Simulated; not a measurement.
`[F][Sn]([F])([F])[SeH]` + `C#CSC` → `CSC#C[SeH]` + `[F][SnH]([F])[F]` at 600 K and 1 bar (formal exchange of groups at the Se–Sn bond).

Isolated molecules relaxed with PBE0-D4/def2-TZVP; ΔE leaves out vibrations. CCSD(T)/CBS is the MP2 limit (def2-TZVPP, def2-QZVPP) plus CCSD(T) − MP2 in def2-TZVPP, frozen cores. Elements past krypton have def2 core potentials. For Se, Sn outer-core shells are correlated without core-valence functions, which leaves a few kJ/mol of doubt a bond. Scalar relativity is left out up to krypton. Each species was taken in one conformer, which may not be the lowest.

| species | CCSD(T)/CBS energy (Eh) | H − E (kJ/mol) | S (J/(mol·K)) |
| --- | --- | --- | --- |
| `[F][Sn]([F])([F])[SeH]` | -2914.83827 | 93.9 | 472.9 |
| `C#CSC` | -514.26192 | 196.8 | 369.8 |
| `CSC#C[SeH]` | -2914.96388 | 206.4 | 444.6 |
| `[F][SnH]([F])[F]` | -514.09299 | 76.8 | 373.2 |

H − E and S are ideal-gas, rigid-rotor, harmonic terms from PBE0-D4/def2-TZVP, for one conformer and one mirror image of each species. 1 Eh = 2625.50 kJ/mol, R = 8.31446 J/(mol·K).

Question: By hand: ΔE, ΔH, ΔS and ΔG.

Answer: ΔE = (-2914.96388) + (-514.09299) − (-2914.83827) − (-514.26192) = 0.04332 Eh = 113.7 kJ/mol. Δ(H − E) = 206.4 + 76.8 − 93.9 − 196.8 = -7.5, so ΔH = 106.2 kJ/mol. ΔS = 444.6 + 373.2 − 472.9 − 369.8 = -24.9 J/(mol·K). ΔG = 106.2 − 600 × (-24.9)/1000 = 121.1 kJ/mol.

Question: By hand: the equilibrium constant, and the temperature at which ΔG would vanish if ΔH and ΔS stayed fixed.

Answer: log₁₀ K = −ΔG/(RT ln 10) = -10.5. ΔH and −TΔS have one sign here, so there is no such temperature.

ΔH outweighs TΔS. A doubt of 5 kJ/mol in ΔE shifts log₁₀ K by 0.4 here. Other conformers and mirror images would add mixing entropy, several J/(mol·K) or more a flexible species. Modes under 60 cm⁻¹, often nearly free rotors, make the harmonic entropy too high. These are equilibria of isolated gas molecules and say nothing of rates. Largest T1 diagnostic: 0.015 (customary marks: 0.02 for closed shells, 0.045 for open ones).

Wall times of runs on species here (5 to 9 atoms): PBE0-D4/def2-TZVPP single point (4 runs), 1.5 to 3.3 s each; MP2/def2-QZVPP single point (4 runs), 6 to 23 s each; PBE0-D4/def2-TZVP relaxation (4 runs), 9 to 37 s each; PBE0-D4/def2-TZVP vibrational analysis (4 runs), 41 s to 2.4 min each; CCSD(T)/def2-TZVPP single point (4 runs), 41 s to 2.9 min each. They ran on 2 to 4 threads of Arm Neoverse V1 or Arm Neoverse V2 (where recorded). Some hosts were shared, so the times are rough. The program was a development build.
